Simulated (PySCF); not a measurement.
**Dipole moment and polarisability of Si(vinyl)2(NMeEt)2**

Species: Si(vinyl)2(NMeEt)2, C₁₀H₂₂N₂Si.
Cartesian coordinates in Å at the PBE0-D3(BJ)/def2-SVP level; atoms count from 1:
```xyz
35
C10H22N2Si angstrom
Si     0.5734   -0.1562    0.3267
C      0.5523   -0.1604    2.2013
C      0.0019    0.8461    2.8916
H      1.0259   -0.9709    2.7722
H     -0.4722    1.6914    2.3787
H     -0.0014    0.8788    3.9873
C      2.3533   -0.1169   -0.2617
C      3.4063    0.0606    0.5453
H      2.5511   -0.2714   -1.3322
H      3.2815    0.2261    1.6221
H      4.4393    0.0520    0.1774
N     -0.2167    1.2397   -0.3495
C     -1.6524    1.3101   -0.4538
C      0.4908    2.4498   -0.7084
C      0.5447    2.7181   -2.2071
H     -2.0802    2.1035    0.1918
H     -1.9931    1.5116   -1.4871
H     -2.0988    0.3524   -0.1489
H      0.0272    3.3178   -0.1964
H      1.5193    2.3865   -0.3195
H      1.0679    3.6637   -2.4191
H      1.0791    1.9070   -2.7262
H     -0.4625    2.7918   -2.6455
N     -0.2659   -1.5721   -0.2279
C     -0.4773   -1.7645   -1.6400
C     -0.7633   -2.6275    0.6260
C     -2.2657   -2.5718    0.8745
H      0.0256   -2.6774   -2.0153
H     -1.5494   -1.8477   -1.9034
H     -0.0824   -0.9060   -2.2050
H     -0.4965   -3.6081    0.1844
H     -0.2419   -2.5877    1.5951
H     -2.6036   -3.4357    1.4681
H     -2.5298   -1.6547    1.4239
H     -2.8316   -2.5747   -0.0702
```

Level: CAM-B3LYP/def2-SVPD (PySCF), static field, nuclei fixed, core orbitals frozen in the response. The polarisability tensor in these axes (au):

```
x   163.19   4.77   1.42
y     4.77 160.45   0.07
z     1.42   0.07 159.54
```

**Question.** What are the eigenvalues, a third of the trace, and Δα (Δα² = ½Σ(αi − αj)² over the three pairs)?

**Answer.** Principal values 156.63, 159.58 and 166.97 au; mean 161.06 au = 23.87 Å³ = 26.56 × 10⁻⁴⁰ C²·m²/J; Δα = 9.22 au (6 % of the mean).

**Question.** What is the dipole moment?

**Answer.** 0.17 D at this geometry.

**Question.** What would n − 1 = 2πNα be for an ideal gas of these molecules at 298.15 K and 1 atm, electronic part alone?

**Answer.** N = p/kT = 2.4615 × 10¹⁹ cm⁻³, so n − 1 = 2π × N × 23.87 × 10⁻²⁴ cm³ = 3691 × 10⁻⁶ at long wavelengths, for an ideal gas.

**Question.** Find the Langevin capture rate constant for H3O+ (19.018 u) meeting this molecule (198.155 u), k = 2.342 × 10⁻⁹ cm³/s × √(α in Å³ / reduced mass in u).

**Answer.** The reduced mass is 17.35 u, so k = 2.75 × 10⁻⁹ cm³/s.

**Question.** What molar refraction does this α imply?

**Answer.** Lorentz–Lorenz: R = (4π/3)N_A α = 2.5225 cm³/(mol·Å³) × 23.87 Å³ = 60.2 cm³/mol, in the limit of long wavelengths.

The structure is a single PBE0-D3(BJ)/def2-SVP conformer in the gas phase; no vibrational or solvent corrections.

These values come from a run that also computed excited states. Hardware: 2 threads, Intel Xeon 6975P-C (x86_64), no GPU (shared host). Cost: 3.1 min wall, 6.7 min CPU (grids of density and orbitals included), 3.9 GiB resident at most.
